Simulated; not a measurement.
Input (CCSD(T)/def2-QZVPP):
A basis named .json is the Basis Set Exchange file of that set.

Input:
```yaml
crystal:
  periodic: [false, false, false]
  atoms:
    - {symbol: Lu, position_ang: [-0.00000000, -0.00000000, -0.02644740]}
    - {symbol: H, position_ang: [0.00000000, 0.00000000, 1.87776509]}
basis:
  gaussian:
    orbitals: def2-QZVPP.json
magnetization: {spin_polarized: false}
correlation: {method: ccsd_t, electrons: outside_noble_gas}
```

Output:

```
Functional definition: HF
integrals: 0.49 GiB planned
1147 factors; integrals over basis functions are off by at most 1.1e-3 eV
mean field: 0.63 GiB planned
mean field evaluation 1: about -33550.5687 eV, gradient 1.3e1 eV
mean field evaluation 2: about -33550.5827 eV, gradient 1.3e1 eV
mean field evaluation 4: about -33551.2796 eV, gradient 4.6e0 eV
mean field evaluation 8: about -33551.3039 eV, gradient 6.1e-1 eV
mean field evaluation 16: about -33551.3063 eV, gradient 2.4e-6 eV
mean field -33551.30631062 eV, -1232.9877650231 hartree, gradient 2.3e-6 eV, S^2 0.000000; 0 other end points of the search recorded, 0 dependent functions left out; unrestricted orbitals would lower it
20 core orbitals not correlated
reference -33551.30631062 eV, -1232.9877650231 hartree; 2, 2 occupied and 146, 146 virtual orbitals, 1147 factors
second order -1.54708179 eV of doubles, -0.00000000 eV of singles
coupled cluster: 0.87 GiB planned
cycle   1  -1.80259818 eV  change   -2.6e-1 eV  update   7.0e-2
cycle   2  -1.98020844 eV  change   -1.8e-1 eV  update   3.4e-2
cycle   3  -1.98711822 eV  change   -6.9e-3 eV  update   9.0e-3
cycle   4  -1.98821748 eV  change   -1.1e-3 eV  update   3.9e-3
cycle   5  -1.98847792 eV  change   -2.6e-4 eV  update   1.5e-3
cycle   6  -1.98840541 eV  change    7.3e-5 eV  update   6.5e-4
cycle   7  -1.98872812 eV  change   -3.2e-4 eV  update   2.9e-4
cycle   8  -1.98880215 eV  change   -7.4e-5 eV  update   1.3e-4
cycle   9  -1.98874315 eV  change    5.9e-5 eV  update   5.0e-5
cycle  10  -1.98874728 eV  change   -4.1e-6 eV  update   1.7e-5
cycle  11  -1.98875237 eV  change   -5.1e-6 eV  update   6.8e-6
cycle  12  -1.98875327 eV  change   -9.0e-7 eV  update   2.3e-6
perturbative correction -0.03549083 eV, -0.0013042639 hartree
Total energy: -33553.33055472 eV, -1233.0621546216 hartree
```
